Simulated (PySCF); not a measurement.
Isomers of C8H8O2, mass 136.052 u with the commonest isotopes. The calculation used PBE0/pcSseg-1 in PySCF (dipole) on a GFN2-xTB geometry, gas phase. One conformer each, none proved a minimum here; rigid rotors.

**Question.** Order these by dipole moment, largest first.
A. `[CH2:1]=[C:2]1[CH:3]=[CH:4]/[C:5]1=[CH:6]/[O:7][C:8]([CH3:9])=[O:10]` with C5–C6–O7–C8 180°, C6–O7–C8–C9 180°
B. `[CH3:1][C:2]#[C:3][CH:4]1[C:5](=[O:6])[CH2:7][CH2:8][C:9]1=[O:10]` with C3–C4–C5–O6 89°, C4–C5–C7–C8 -17°, C5–C7–C8–C9 3°, C7–C8–C9–O10 -169°
C. `[CH2:1]=[C:2]=[C:3]([CH2:4][C:5]#[C:6][CH3:7])[C:8](=[O:9])[OH:10]` with C2–C3–C4–C5 88°, C2–C3–C8–O9 173°, C3–C8–O10–H 180°

**Answer.** B (2.93 D), C (2.30 D), A (1.75 D).

**Question.** Order these by rotational constant A, smallest first.
A. `[CH2:1]=[C:2]1[CH:3]=[CH:4]/[C:5]1=[CH:6]/[O:7][C:8]([CH3:9])=[O:10]` with C5–C6–O7–C8 180°, C6–O7–C8–C9 180°
B. `[CH2:1]=[C:2]=[C:3]([CH2:4][C:5]#[C:6][CH3:7])[C:8](=[O:9])[OH:10]` with C2–C3–C4–C5 88°, C2–C3–C8–O9 173°, C3–C8–O10–H 180°
C. `[CH3:1][C:2]#[C:3][CH:4]1[C:5](=[O:6])[CH2:7][CH2:8][C:9]1=[O:10]` with C3–C4–C5–O6 89°, C4–C5–C7–C8 -17°, C5–C7–C8–C9 3°, C7–C8–C9–O10 -169°

**Answer.** C (1677 MHz), B (1721 MHz), A (3224 MHz).

**Question.** Order these by rotational constant B, largest first.
A. `[CH2:1]=[C:2]1[CH:3]=[CH:4]/[C:5]1=[CH:6]/[O:7][C:8]([CH3:9])=[O:10]` with C5–C6–O7–C8 180°, C6–O7–C8–C9 180°
B. `[CH2:1]=[C:2]=[C:3]([CH2:4][C:5]#[C:6][CH3:7])[C:8](=[O:9])[OH:10]` with C2–C3–C4–C5 88°, C2–C3–C8–O9 173°, C3–C8–O10–H 180°
C. `[CH3:1][C:2]#[C:3][CH:4]1[C:5](=[O:6])[CH2:7][CH2:8][C:9]1=[O:10]` with C3–C4–C5–O6 89°, C4–C5–C7–C8 -17°, C5–C7–C8–C9 3°, C7–C8–C9–O10 -169°

**Answer.** C (1054 MHz), B (808.9 MHz), A (711.5 MHz).

| SMILES | point group | Ia (u·Å²) | Ib (u·Å²) | Ic (u·Å²) | κ | μa (D) | μb (D) | μc (D) |
| --- | --- | --- | --- | --- | --- | --- | --- | --- |
| C=C=C(CC#CC)C(=O)O | C1 | 293.67 | 624.75 | 774.71 | -0.71 | 0.35 | 2.06 | 0.96 |
| C=C1C=C/C1=C/OC(C)=O | Cs | 156.76 | 710.28 | 863.91 | -0.90 | 1.00 | 1.44 | 0.00 |
| CC#CC1C(=O)CCC1=O | – | 301.43 | 479.61 | 632.52 | -0.42 | 0.95 | 0.01 | 2.77 |

Time and hardware: 3 timed runs behind this (PBE0/pcSseg-1 NMR shielding; inputs of 18 atoms) took 35 to 68 s of wall time each, on one thread of Arm Neoverse V2 or Intel Xeon at 2.7 GHz (where recorded). Some hosts were shared with other jobs, which can slow a run.
